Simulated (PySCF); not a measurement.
Method: ωB97X-D3(BJ)/def2-TZVP // PBE0-D3(BJ)/def2-TZVP (PySCF).

```python
import json, numpy as np
from pyscf import gto, dft
from fastk import lowrank_exchange
atoms = """
C     -1.350337    -0.139673    -0.048414
C     -0.056074    -0.066541     0.020766
C      1.238043    -0.010102     0.096186
Cl     2.145698     1.389432    -0.360901
H     -1.846759    -0.495351    -0.946196
H     -1.976239     0.155144     0.788425
H      1.845666    -0.832909     0.450136
"""
def scf(charge, spin, dm0=None):
    mol = gto.M(atom=atoms, basis='def2-tzvp', ecp={}, charge=charge, spin=spin, verbose=4, max_memory=5040)
    mf = dft.KS(mol, xc='wb97x-d3bj').density_fit(auxbasis="def2-universal-jkfit")
    mf.grids.level = 3
    mf.conv_tol = 1e-8
    mf.max_cycle = 60
    mf.kernel(dm0)
    if not mf.converged:
        mf = mf.newton().run(mf.mo_coeff, mf.mo_occ).undo_soscf()
    return mf
mf = scf(0, 0)
lowrank_exchange(mf)  # same exchange matrices as the stock routine, built faster for response steps
e, occ = np.ravel(mf.mo_energy), np.ravel(mf.mo_occ)
ev = 27.211386245988
occupied, empty = np.sort(e[occ > 0]) * ev, np.sort(e[occ == 0]) * ev
print("highest occupied levels (eV):", np.round(occupied[-6:], 3))
print("lowest empty levels (eV):", np.round(empty[:6], 3))
res = dict(converged=bool(mf.converged), energy=mf.e_tot, dispersion=float(mf.get_dispersion()) if mf.do_disp() else 0.0, nlc=bool(mf.do_nlc()), nao=mf.mol.nao, cycles=mf.cycles,
           occupied=occupied[-8:].tolist(), empty=empty[:8].tolist(), dipole=mf.dip_moment().tolist(), s2=float(mf.spin_square()[0]),
           mulliken=mf.mulliken_pop(verbose=3)[1].tolist(), meta_lowdin=mf.mulliken_meta(verbose=3)[1].tolist())
mf.grids = dft.gen_grid.Grids(mf.mol).set(level=1).build()  # coarser grid for the response steps
for singlet, n in ((True, 6), (False, 3)):
    td = mf.TDA(); td.singlet = singlet; td.nstates = n; td.conv_tol = 1e-4; td.kernel(); td.analyze(verbose=3)
    res["singlets" if singlet else "triplets"] = dict(e=(td.e * ev).tolist(), converged=np.ravel(td.converged).tolist(), f=td.oscillator_strength().tolist() if singlet else None)
dm = mf.make_rdm1()
res["vertical"] = []
for charge, spin in [(1, 1)]:
    ion = scf(charge, spin, np.array([dm / 2, dm / 2]) if dm.ndim == 2 else dm.sum(0))
    res["vertical"].append(dict(charge=charge, spin=spin, energy=ion.e_tot, converged=bool(ion.converged), s2=float(ion.spin_square()[0]), homo=float(np.ravel(ion.mo_energy)[np.ravel(ion.mo_occ) > 0].max() * ev)))
json.dump(res, open("result.json", "w"))
```

Output (fastk is a local helper that only speeds up exchange builds; the second block of atomic charges is the meta-Löwdin one):

```
nuclear repulsion = 126.843431799066
number of shells = 58
number of NR pGTOs = 225
number of NR cGTOs = 148
basis = def2-tzvp
ecp = {}

******** <class 'pyscf.df.df_jk.DFRKS'> ********
method = DFRKS
initial guess = minao
damping factor = 0
level_shift factor = 0
DIIS = <class 'pyscf.scf.diis.CDIIS'>
diis_start_cycle = 1
diis_space = 8
diis_damp = 0
SCF conv_tol = 1e-08
SCF conv_tol_grad = None
SCF max_cycles = 60
direct_scf = False
XC library pyscf.dft.libxc version 7.1.2
    S. Lehtola, C. Steigemann, M. J. T. Oliveira, and M. A. L. Marques,  SoftwareX 7, 1–5 (2018)
XC functionals = wb97x-d3bj
    N. Mardirossian and M. Head-Gordon,  Phys. Chem. Chem. Phys. 16, 9904–9924 (2014)
radial grids:
    Treutler-Ahlrichs [JCP 102, 346 (1995); DOI:10.1063/1.469408] (M4) radial grids

becke partition: Becke, JCP 88, 2547 (1988); DOI:10.1063/1.454033
grids dens level: 3
symmetrized grids: False
small_rho_cutoff = 0
Initial guess from minao.
tot grids = 90664
******** <class 'pyscf.df.df.DF'> ********
auxbasis = def2-universal-jkfit
Create RSH-DF object <pyscf.df.df.DF object at 0xe8fce5ee290> for omega=0.3
******** <class 'pyscf.df.df.DF'> ********
auxbasis = auxmol.basis = def2-universal-jkfit
Calc dispersion correction with DFTD3.
Parameters: xc=wb97x, version=d3bj, atm=False
init E= -576.93523826164
  HOMO = -0.266906508670026  LUMO = -0.0444046739320783  gap/eV = 6.05458
cycle= 1 E= -576.338520104431  delta_E= 0.597  |g|= 0.289  |ddm|= 2.15
  HOMO = -0.359591556196186  LUMO = 0.0443800387437349  gap/eV = 10.99263
cycle= 2 E= -576.352328545999  delta_E= -0.0138  |g|= 0.243  |ddm|= 0.513
  HOMO = -0.353481355355871  LUMO = 0.0511804070099764  gap/eV = 11.01141
cycle= 3 E= -576.365150270759  delta_E= -0.0128  |g|= 0.0399  |ddm|=  0.2
  HOMO = -0.358822581220924  LUMO = 0.0543618104794106  gap/eV = 11.24332
cycle= 4 E= -576.365646629267  delta_E= -0.000496  |g|= 0.0159  |ddm|= 0.0586
  HOMO = -0.357492475352039  LUMO = 0.0539333989461959  gap/eV = 11.19547
cycle= 5 E= -576.365719759397  delta_E= -7.31e-05  |g|= 0.00439  |ddm|= 0.0196
  HOMO = -0.357544900618898  LUMO = 0.054399660133658  gap/eV = 11.20958
cycle= 6 E= -576.365727051143  delta_E= -7.29e-06  |g|= 0.00104  |ddm|= 0.00875
  HOMO = -0.357569647443587  LUMO = 0.0543734999835195  gap/eV = 11.20954
cycle= 7 E= -576.36572758874  delta_E= -5.38e-07  |g|= 0.000576  |ddm|= 0.00305
  HOMO = -0.357619387598682  LUMO = 0.0543424409472877  gap/eV = 11.21005
cycle= 8 E= -576.365727690997  delta_E= -1.02e-07  |g|= 0.000132  |ddm|= 0.00111
  HOMO = -0.35760180731457  LUMO = 0.0543654291677811  gap/eV = 11.21020
cycle= 9 E= -576.365727699988  delta_E= -8.99e-09  |g|= 3.62e-05  |ddm|= 0.000379
  HOMO = -0.357609091345552  LUMO = 0.0543567028009875  gap/eV = 11.21016
Extra cycle  E= -576.365727700475  delta_E= -4.87e-10  |g|= 2.46e-05  |ddm|= 6.78e-05
converged SCF energy = -576.365727700475
highest occupied levels (eV): [-15.716 -15.343 -13.011 -11.503 -10.737  -9.731]
lowest empty levels (eV): [1.479 2.183 3.511 4.001 5.335 5.508]
Calc dispersion correction with DFTD3.
Parameters: xc=wb97x, version=d3bj, atm=False
Dipole moment(X, Y, Z, Debye): -1.22454, -1.13110,  0.33280
 ** Mulliken atomic charges  **
charge of    0C =     -0.23981
charge of    1C =     -0.01934
charge of    2C =     -0.12637
charge of    3Cl =     -0.07451
charge of    4H =      0.15071
charge of    5H =      0.15072
charge of    6H =      0.15859
 ** Mulliken atomic charges  **
charge of    0C =     -0.26374
charge of    1C =      0.02608
charge of    2C =     -0.15902
charge of    3Cl =     -0.04338
charge of    4H =      0.14464
charge of    5H =      0.14464
charge of    6H =      0.15078
tot grids = 29272

******** <class 'pyscf.tdscf.rks.TDA'> for <class 'pyscf.df.df_jk.DFRKS'> ********
nstates = 6 singlet
deg_eia_thresh = 1.000e-03
wfnsym = None
conv_tol = 0.0001
eigh lindep = 1e-12
eigh level_shift = 0
eigh max_cycle = 100

Excitation energies (eV)
[5.18934365 6.5841022  7.33535107 7.54098004 7.64411027 8.1079841 ]

** Singlet excitation energies and oscillator strengths **
Excited State   1:      5.18934 eV    238.92 nm  f=0.0000
Excited State   2:      6.58410 eV    188.31 nm  f=0.0001
Excited State   3:      7.33535 eV    169.02 nm  f=0.0629
Excited State   4:      7.54098 eV    164.41 nm  f=0.0061
Excited State   5:      7.64411 eV    162.20 nm  f=0.0013
Excited State   6:      8.10798 eV    152.92 nm  f=1.4915

******** <class 'pyscf.tdscf.rks.TDA'> for <class 'pyscf.df.df_jk.DFRKS'> ********
nstates = 3 triplet
deg_eia_thresh = 1.000e-03
wfnsym = None
conv_tol = 0.0001
eigh lindep = 1e-12
eigh level_shift = 0
eigh max_cycle = 100

Excitation energies (eV)
[4.53887662 4.75058253 4.77614908]

** Triplet excitation energies and oscillator strengths **
Excited State   1:      4.53888 eV    273.16 nm  f=0.0000
Excited State   2:      4.75058 eV    260.99 nm  f=0.0000
Excited State   3:      4.77615 eV    259.59 nm  f=0.0000

nuclear repulsion = 126.843431799066
number of shells = 58
number of NR pGTOs = 225
number of NR cGTOs = 148
basis = def2-tzvp
ecp = {}

******** <class 'pyscf.df.df_jk.DFUKS'> ********
method = DFUKS
initial guess = minao
damping factor = 0
level_shift factor = 0
DIIS = <class 'pyscf.scf.diis.CDIIS'>
diis_start_cycle = 1
diis_space = 8
diis_damp = 0
SCF conv_tol = 1e-08
SCF conv_tol_grad = None
SCF max_cycles = 60
direct_scf = False
number electrons alpha = 19  beta = 18
XC library pyscf.dft.libxc version 7.1.2
    S. Lehtola, C. Steigemann, M. J. T. Oliveira, and M. A. L. Marques,  SoftwareX 7, 1–5 (2018)
XC functionals = wb97x-d3bj
    N. Mardirossian and M. Head-Gordon,  Phys. Chem. Chem. Phys. 16, 9904–9924 (2014)
radial grids:
    Treutler-Ahlrichs [JCP 102, 346 (1995); DOI:10.1063/1.469408] (M4) radial grids

becke partition: Becke, JCP 88, 2547 (1988); DOI:10.1063/1.454033
grids dens level: 3
symmetrized grids: False
small_rho_cutoff = 0
tot grids = 90664
******** <class 'pyscf.df.df.DF'> ********
auxbasis = def2-universal-jkfit
Create RSH-DF object <pyscf.df.df.DF object at 0xe8fa8d81390> for omega=0.3
******** <class 'pyscf.df.df.DF'> ********
auxbasis = auxmol.basis = def2-universal-jkfit
Calc dispersion correction with DFTD3.
Parameters: xc=wb97x, version=d3bj, atm=False
init E= -576.365727700475
  alpha nocc = 19  HOMO = -0.357604259432406  LUMO = 0.0543625408312458
  beta  nocc = 18  HOMO = -0.394573392196428  LUMO = -0.357604259432406

WARN: HOMO -0.357604259432406 >= LUMO -0.357604259432406

cycle= 1 E= -575.97093153505  delta_E= 0.395  |g|= 0.227  |ddm|= 0.523
  alpha nocc = 19  HOMO = -0.677739798146421  LUMO = -0.226483462708298
  beta  nocc = 18  HOMO = -0.674038832267595  LUMO = -0.432009459840668
  HOMO = -0.674038832268  LUMO = -0.432009459841  gap/eV = 6.58595
cycle= 2 E= -575.989834161606  delta_E= -0.0189  |g|= 0.199  |ddm|= 0.41
  alpha nocc = 19  HOMO = -0.639500595634819  LUMO = -0.187952936636695
  beta  nocc = 18  HOMO = -0.638355786840378  LUMO = -0.372203475662676
  HOMO = -0.63835578684  LUMO = -0.372203475663  gap/eV = 7.24237
cycle= 3 E= -576.008265743531  delta_E= -0.0184  |g|= 0.046  |ddm|= 0.138
  alpha nocc = 19  HOMO = -0.632353763578423  LUMO = -0.178297865017573
  beta  nocc = 18  HOMO = -0.631165950336282  LUMO = -0.361279934613727
  HOMO = -0.631165950336  LUMO = -0.361279934614  gap/eV = 7.34397
cycle= 4 E= -576.009323726826  delta_E= -0.00106  |g|= 0.0134  |ddm|= 0.0454
  alpha nocc = 19  HOMO = -0.630740023884822  LUMO = -0.176471359385136
  beta  nocc = 18  HOMO = -0.630221091397001  LUMO = -0.356066139051237
  HOMO = -0.630221091397  LUMO = -0.356066139051  gap/eV = 7.46014
cycle= 5 E= -576.009524775016  delta_E= -0.000201  |g|= 0.00445  |ddm|= 0.0186
  alpha nocc = 19  HOMO = -0.631047216446575  LUMO = -0.176892061989498
  beta  nocc = 18  HOMO = -0.630805121196335  LUMO = -0.355052397124911
  HOMO = -0.630805121196  LUMO = -0.355052397125  gap/eV = 7.50361
cycle= 6 E= -576.009571390219  delta_E= -4.66e-05  |g|= 0.00215  |ddm|= 0.00877
  alpha nocc = 19  HOMO = -0.63123270881075  LUMO = -0.176908722806875
  beta  nocc = 18  HOMO = -0.630771954511211  LUMO = -0.354778713859137
  HOMO = -0.630771954511  LUMO = -0.354778713859  gap/eV = 7.51016
cycle= 7 E= -576.009585571894  delta_E= -1.42e-05  |g|= 0.00152  |ddm|= 0.00439
  alpha nocc = 19  HOMO = -0.631271510229644  LUMO = -0.177107550469835
  beta  nocc = 18  HOMO = -0.630987091817058  LUMO = -0.354686139375975
  HOMO = -0.630987091817  LUMO = -0.354686139376  gap/eV = 7.51853
cycle= 8 E= -576.009591273319  delta_E= -5.7e-06  |g|= 0.000714  |ddm|= 0.00302
  alpha nocc = 19  HOMO = -0.631234162480089  LUMO = -0.177151608579557
  beta  nocc = 18  HOMO = -0.631051123619105  LUMO = -0.354642855042666
  HOMO = -0.631051123619  LUMO = -0.354642855043  gap/eV = 7.52145
cycle= 9 E= -576.009593877718  delta_E= -2.6e-06  |g|= 0.0004  |ddm|= 0.0025
  alpha nocc = 19  HOMO = -0.631233288637202  LUMO = -0.177166202284024
  beta  nocc = 18  HOMO = -0.631027419225365  LUMO = -0.354655679167795
  HOMO = -0.631027419225  LUMO = -0.354655679168  gap/eV = 7.52046
cycle= 10 E= -576.009594605599  delta_E= -7.28e-07  |g|= 0.000225  |ddm|= 0.00131
  alpha nocc = 19  HOMO = -0.631215158959815  LUMO = -0.17719367541179
  beta  nocc = 18  HOMO = -0.631076055781765  LUMO = -0.354635221446603
  HOMO = -0.631076055782  LUMO = -0.354635221447  gap/eV = 7.52234
cycle= 11 E= -576.009594837232  delta_E= -2.32e-07  |g|= 0.000106  |ddm|= 0.000833
  alpha nocc = 19  HOMO = -0.631211052754797  LUMO = -0.177187972469582
  beta  nocc = 18  HOMO = -0.631061757083682  LUMO = -0.354625886889924
  HOMO = -0.631061757084  LUMO = -0.35462588689  gap/eV = 7.52220
cycle= 12 E= -576.009594882376  delta_E= -4.51e-08  |g|= 5.07e-05  |ddm|= 0.000355
  alpha nocc = 19  HOMO = -0.631223616945459  LUMO = -0.177200373228732
  beta  nocc = 18  HOMO = -0.631076124212033  LUMO = -0.354634847118586
  HOMO = -0.631076124212  LUMO = -0.354634847119  gap/eV = 7.52235
cycle= 13 E= -576.009594890663  delta_E= -8.29e-09  |g|= 2.48e-05  |ddm|= 0.000135
  alpha nocc = 19  HOMO = -0.631221137425907  LUMO = -0.177196056171177
  beta  nocc = 18  HOMO = -0.631070948308079  LUMO = -0.354632855533335
  HOMO = -0.631070948308  LUMO = -0.354632855533  gap/eV = 7.52226
Extra cycle  E= -576.00959489244  delta_E= -1.78e-09  |g|= 1.97e-05  |ddm|= 4.2e-05
converged SCF energy = -576.00959489244  <S^2> = 0.75703552  2S+1 = 2.0070232
```

Cost: very roughly 100 core-seconds.
